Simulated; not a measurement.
An input meant for SiHMe2I (C₂H₇ISi) (charge 0, singlet).

```yaml
crystal:
  periodic: [false, false, false]
  atoms:
    - {symbol: Si, position_ang: [-0.248037, -0.423073, 0.456807]}
    - {symbol: H, position_ang: [-0.288374, -0.498508, 1.958657]}
    - {symbol: C, position_ang: [1.527236, -0.488736, -0.165701]}
    - {symbol: H, position_ang: [2.039353, -1.405561, 0.186925]}
    - {symbol: H, position_ang: [2.090229, 0.392578, 0.208130]}
    - {symbol: H, position_ang: [1.554596, -0.478361, -1.273763]}
    - {symbol: C, position_ang: [-1.168264, 1.099404, -0.158548]}
    - {symbol: H, position_ang: [-2.215232, 1.105374, 0.203402]}
    - {symbol: H, position_ang: [-1.182308, 1.127490, -1.266553]}
    - {symbol: H, position_ang: [-0.665091, 2.018315, 0.210021]}
    - {symbol: I, position_ang: [-1.444087, -2.448912, -0.359386]}
basis:
  gaussian: {orbitals: STO-3G}
hamiltonian: {xc: {name: PBE0-DH}}
multiplicity: 3
output: {forces: true}
```

```sh
$ dft run in.yaml --threads 4 --pin off --events-out ev --progress --plain --max-ram 3916MiB
```

Task: Predict how the program answers.

Result: The input was rejected before any iteration. The input holds a key that doesn't belong there (the spin goes under magnetization).
```
Error: YAML parse error: error: line 18 column 1: unknown field `multiplicity`, expected one of crystal, accuracy, basis, kpoints, hamiltonian, magnetization, projection, total_charge, correlation, batch, efield, external_charges, scf, relax, neb, saddle, md, ramp, phonons, dielectric, real_time, elastic, magnetic_configurations, gw, evaluate, workflow, output, checkpoint, execution
16 |   gaussian: {orbitals: STO-3G}
17 | hamiltonian: {xc: {name: PBE0-DH}}
18 | multiplicity: 3
19 | output: {forces: true}
```

Run time: the run behind this (11 atoms in its input) lasted 0.05 s of wall time on 4 threads of Arm Neoverse V1. The host was shared with other jobs. The program was a development build.
